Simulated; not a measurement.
Reactions of CH6ClFGeSi, SMILES `[CH3][Ge]([F])([SiH3])[Cl]`.

Program: an electronic-structure code. Geometries: PBE0-D4/def2-TZVP. ΔE: electronic, gas phase. CBS: MP2 limit from def2 TZ/QZ plus the TZ coupled-cluster correction, frozen cores. This one scheme is used for every species. Functionals use def2-TZVPP. B3LYP here is the variant with VWN-RPA as its local correlation; programs differ in this. For Br, Ge, Se outer-core shells are correlated without core-valence functions, which leaves a few kJ/mol of doubt a bond. Scalar relativity is left out up to krypton. One conformer a species, not always the lowest.

```csv
reaction,r2SCAN-D4 (kJ/mol),ωB97X-V (kJ/mol),B3LYP-D4 (kJ/mol),PBE0-D4 (kJ/mol),CCSD(T)/CBS(def2) (kJ/mol)
`[CH3][Ge]([F])([SiH3])[Cl]` + `COB(N)Br` → `NB(Br)O[SiH3]` + `[CH3][Ge]([CH3])([F])[Cl]`,-168,-168,-165,-158,-177
`[CH3][Ge]([F])([SiH3])[Cl]` → `[F][Ge][Cl]` + `C[SiH3]`,71,70,44,73,65
`[CH3][Ge]([F])([SiH3])[Cl]` + `N=C([SiH3])S` → `N=C([SiH3])S[SiH3]` + `[CH3][GeH]([F])[Cl]`,-29,-30,-27,-27,-31
`[CH3][Ge]([F])([SiH3])[Cl]` + H–F → `[CH3][Ge]([F])([F])[Cl]` + SiH₄,-60,-64,-56,-45,-51
`[CH3][Ge]([F])([SiH3])[Cl]` + `C[Si](F)(F)C=O` → `O=C[Si](F)(F)[SiH3]` + `[CH3][Ge]([CH3])([F])[Cl]`,38,34,38,36,35
`[CH3][Ge]([F])([SiH3])[Cl]` + H₂S → `[F][Ge]([SiH3])([SH])[Cl]` + CH₄,-62,-56,-62,-61,-55
`[CH3][Ge]([F])([SiH3])[Cl]` → `[CH3][Ge][Cl]` + `F[SiH3]`,83,80,54,83,63
`[CH3][Ge]([F])([SiH3])[Cl]` + NH₃ → `[CH3][Ge]([NH2])([F])[Cl]` + SiH₄,-5,-10,-4,1,-7
`[CH3][Ge]([F])([SiH3])[Cl]` + `CC(=N)F` → `[CH3][Ge]([CH3])([F])[Cl]` + `N=C(F)[SiH3]`,12,10,12,18,5
`[CH3][Ge]([F])([SiH3])[Cl]` + `C[SeH]` → `C[Se][Ge]([CH3])([F])[Cl]` + SiH₄,-48,-47,-49,-45,-50
```

Largest T1 diagnostic: 0.014, for `O=C[Si](F)(F)[SiH3]`.

Wall-clock times of runs on species here (2 to 12 atoms): PBE0-D4/def2-TZVPP single point (25 runs), 0.15 to 8.5 s each on 2 to 4 threads, plus one NVIDIA H100 GPU for 2 of the runs; PBE0-D4/def2-TZVP vibrational analysis (18 runs), 1.2 s to 5 min each on 2 to 4 threads, plus one NVIDIA H100 GPU for one of the runs. They ran on various AMD EPYC and Arm Neoverse processors (where recorded). Some hosts and some GPUs were shared, so the times are rough. The program was a development build.
